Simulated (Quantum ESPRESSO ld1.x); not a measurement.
All-electron atom: Ra XXX in [Kr] 4d10 4f13 (the NIST ground configuration). All-electron calculation, Dirac Kohn-Sham, revPBE, spin-unpolarised, spherical densities, point nucleus; open shells are shared between the two j in proportion to 2j + 1. Program: ld1.x of Quantum ESPRESSO 7.5.

Normalised radial functions P(r) = r R(r) (large component), r in bohr:

```
   r/bohr * 4p1/2, o 4f5/2, + 4f7/2 (the largest magnitude, 1.93, reaches the edge; | marks zero, & curves that meet)
 0.001706                             &*
 0.002466                             &*
 0.003562                             & *
 0.005147                             &  *
 0.007377                             &    *
  0.01066                             &      *
   0.0154                             &        *
  0.02225                             &          *
  0.03189                             &          *
  0.04608                             |&    *
  0.06658                        *    | &
   0.0962             *               |     &
   0.1379                *            |           &
   0.1992                             |       *          +o
   0.2878                             |                       &  *
   0.4159                             |                    & *
   0.5961                             |       *  &
   0.8613                             |* &
    1.244                             &
```

4p1/2: eigenvalue -1811.3 eV, 2 radial nodes at r = 0.0573, 0.176 bohr, <r> = 0.338 bohr, 90 % of the charge inside 0.489 bohr. 4f5/2: eigenvalue -1060.6 eV, 0 radial nodes, <r> = 0.362 bohr, 90 % of the charge inside 0.555 bohr. 4f7/2: eigenvalue -1051.4 eV, 0 radial nodes, <r> = 0.367 bohr, 90 % of the charge inside 0.561 bohr.

Time and hardware: the calculation behind this took 0.79 s of wall time on one thread (processor not recorded).
